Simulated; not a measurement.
C2H7NSi2 (`[SiH3]C1=CN1[SiH3]`), relaxed with RKS PBE-D4/def2-SVP from a rough embedded geometry. The force threshold is 0.03 eV/Å; the program also tests the step.

Total charge 0; spin multiplicity 1.

Start:

```xyz
12

Si    1.320   -0.773   -1.379
C     0.529    0.395   -0.526
C     0.539    1.426    0.224
N    -0.629    0.797    0.204
Si   -1.727    0.060    1.157
H     1.216   -0.694   -2.841
H     2.802   -0.807   -1.066
H     0.837   -2.176   -0.985
H     1.172    2.162    0.810
H    -2.564   -0.828    0.382
H    -0.975   -0.704    2.197
H    -2.519    1.142    1.823
```

(1) How much energy does the relaxation release, and in how many steps? (Best estimate.)

(2) Which bonds change most? (An estimate is asked.)

(3) Give the relaxed structure. (An estimate is asked.)

Results:

(1) Computed: 155.40 kJ/mol, in 8 steps, 1 of them rejected.

(2) The program gave: C2–N4 from 1.426 to 1.679 Å; Si1–C2 from 1.649 to 1.832 Å; N4–Si5 from 1.630 to 1.779 Å; C3–N4 from 1.327 to 1.407 Å.

(3) The program gave:
```xyz
12

Si    1.466   -0.941   -1.409
C     0.822    0.378   -0.313
C     0.572    1.469    0.369
N    -0.705    0.985    0.033
Si   -1.767    0.100    1.153
H     0.965   -0.753   -2.816
H     2.968   -0.884   -1.384
H     0.998   -2.282   -0.915
H     0.961    2.346    0.906
H    -2.698   -0.742    0.331
H    -1.014   -0.791    2.120
H    -2.569    1.114    1.925
```
